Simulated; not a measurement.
Reactions of BClH6Si2 (`[SiH3][SiH2]BCl`).

Program: an electronic-structure code. Geometries: PBE0-D4/def2-TZVP. ΔE: electronic, gas phase. CCSD(T)/CBS adds triple-zeta CCSD(T) − MP2 to the extrapolated MP2 energy (def2 sets, frozen cores). This one scheme is used for every species. DFT in def2-TZVPP. For Ga, Ge outer-core shells are correlated without core-valence functions, which leaves a few kJ/mol of doubt a bond. Scalar relativity is left out up to krypton. One conformer a species, not always the lowest.

```tsv
reaction	ωB97M-V (kcal/mol)	MP2/CBS(def2) (kcal/mol)	B2PLYP (kcal/mol)
`[SiH3][SiH2]BCl` + `NC[S][GeH3]` → `[SiH3][SiH2][S][GeH3]` + `NCBCl`	-29.5	-30.9	-28.7
`[SiH3][SiH2]BCl` + `[CH3][GaH][CH3]` → `[CH3][Ga]([CH3])[BH]Cl` + `[SiH3][SiH3]`	0.7	0.0	0.2
`[SiH3][SiH2]BCl` + SiH₄ → `[SiH3]BCl` + `[SiH3][SiH3]`	1.9	2.5	1.7
`[SiH3][SiH2]BCl` + `C=C(S)Cl` → `C=C(Cl)S[SiH3]` + `[SiH3]BCl`	-11.5	-13.1	-10.8
`[SiH3][SiH2]BCl` + `OB(Cl)CF` → `FCB(Cl)O[SiH3]` + `[SiH3]BCl`	-21.8	-23.0	-22.4
```

(1) Give the CCSD(T)/CBS values in the same order. (Best estimate.)

Largest T1 diagnostic: 0.014, for `[SiH3][SiH2]BCl`.

## Answers

(1) The program gave: -28.9, 0.0, 2.0, -11.0, -21.5 kcal/mol.

Wall times of runs on species here (5 to 12 atoms): PBE0-D4/def2-TZVPP single point (13 runs), 0.45 to 6.5 s each; PBE0-D4/def2-TZVP vibrational analysis (10 runs), 9 s to 3.9 min each. They ran on 2 to 4 threads of various AMD EPYC, Arm Neoverse and Intel Xeon processors (where recorded). Some hosts were shared, so the times are rough. The program was a development build.
